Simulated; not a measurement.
Reaction (cleavage of the Ga–Si bond): `[CH3][GaH][SiH2]S` + CH₃NH₂ → `C[NH][GaH][CH3]` + `[SiH3]S`

Computed with an electronic-structure code on PBE0-D4/def2-TZVP structures; ΔE is electronic, products minus reactants. CBS: MP2 limit from def2 TZ/QZ plus the TZ coupled-cluster correction, frozen cores. DFT in def2-TZVPP. For Ga outer-core shells are correlated without core-valence functions, which leaves a few kJ/mol of doubt a bond. Scalar relativity is left out up to krypton. Each species was taken in one conformer, which may not be the lowest. Close contacts that the SMILES don't draw, and that count in the energies: S···Ga 2.84 Å in `[CH3][GaH][SiH2]S`.

CCSD(T)/CBS gives -0.46 eV.

Problem. Another level gave -0.46 eV. Which?
A. r2SCAN/def2-TZVPP
B. PBE0/def2-TZVPP
C. ωB97X-V/def2-TZVPP
D. ωB97M-V/def2-TZVPP

Solution. C. ωB97X-V -0.46, PBE0 -0.30, ωB97M-V -0.41, r2SCAN -0.35 eV.

Largest T1 diagnostic among the species: 0.013.

In def2-TZVPP, CCSD(T) changes the Hartree–Fock value by +0.19 eV (the triples alone add +0.03 eV) and MP2 changes it by +0.14 eV. From PBE to PBE0 (25 % exact exchange), in def2-TZVPP and without D4, ΔE moves by −0.04 eV.

CCSD(T)/CBS has its own doubt, a few kJ/mol and more with outer-core shells, so smaller differences from it don't rank the levels.

Wall times of runs on species here (6 to 12 atoms): PBE0-D4/def2-TZVPP single point (4 runs), 1.1 to 3.3 s each; CCSD(T)/def2-TZVPP single point (4 runs), 7 s to 2.3 min each. They ran on 2 to 4 threads of AMD EPYC 7B13 or Arm Neoverse V2 (where recorded). Some hosts were shared, so the times are rough. The program was a development build.
